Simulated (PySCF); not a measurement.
The aim was a calculation of C4H5O2 (SMILES CC(=O)C=[C]O), doublet, geometry from GFN2-xTB with M06L/3-21G in PySCF.

Here is a job for PySCF.
```python
from pyscf import gto, scf, dft

mol = gto.M(
    atom='''
C     1.36182315    0.52551447    0.45916404
C     0.70063296   -0.10666471   -0.73272174
O     1.27393566   -0.36182335   -1.76372116
C    -0.74481166   -0.41494366   -0.57886742
C    -1.50054092   -0.19828021    0.47260859
O    -1.29395766    0.32130308    1.67269156
H     0.86364187    1.46151697    0.70098248
H     2.41114571    0.70874474    0.24322265
H     1.26937993   -0.13152612    1.32085618
H    -1.18166247   -0.86775905   -1.45663885
Hh    -2.10495020    0.31943035    2.19871356
''',
    basis='3-21g',
    charge=0,
    spin=1,
    verbose=4,
)

mf = dft.UKS(mol)
mf.xc = 'm06l'
mf.kernel()
mf.analyze()
```

The log (banner, timings and long lists left out):

```
Traceback (most recent call last):
  File "input.py", line 3, in <module>
  File "site-packages/pyscf/gto/mole.py", line 119, in M
  File "site-packages/pyscf/gto/mole.py", line 2558, in build
  File "site-packages/pyscf/gto/mole.py", line 394, in format_atom
  File "site-packages/pyscf/gto/mole.py", line 394, in <listcomp>
  File "site-packages/pyscf/gto/mole.py", line 373, in str2atm
  File "site-packages/pyscf/data/elements.py", line 1218, in _atom_symbol
RuntimeError: Unsupported atom symbol HH
```

Task: Find the mistake and give the fix.

Result: The element symbol of atom 11 was typed as Hh. The program stops before any SCF cycle: `RuntimeError: Unsupported atom symbol HH`. Mend: type H.
```diff
     atom='''
-C     1.36182315    0.52551447    0.45916404
-C     0.70063296   -0.10666471   -0.73272174
-O     1.27393566   -0.36182335   -1.76372116
-C    -0.74481166   -0.41494366   -0.57886742
-C    -1.50054092   -0.19828021    0.47260859
-O    -1.29395766    0.32130308    1.67269156
-H     0.86364187    1.46151697    0.70098248
-H     2.41114571    0.70874474    0.24322265
-H     1.26937993   -0.13152612    1.32085618
-H    -1.18166247   -0.86775905   -1.45663885
-Hh    -2.10495020    0.31943035    2.19871356
+C     1.361823    0.525514    0.459164
+C     0.700633   -0.106665   -0.732722
+O     1.273936   -0.361823   -1.763721
+C    -0.744812   -0.414944   -0.578867
+C    -1.500541   -0.198280    0.472609
+O    -1.293958    0.321303    1.672692
+H     0.863642    1.461517    0.700982
+H     2.411146    0.708745    0.243223
+H     1.269380   -0.131526    1.320856
+H    -1.181662   -0.867759   -1.456639
+H    -2.104950    0.319430    2.198714
 ''',
```
The mended run converges to -304.07659 Eh.
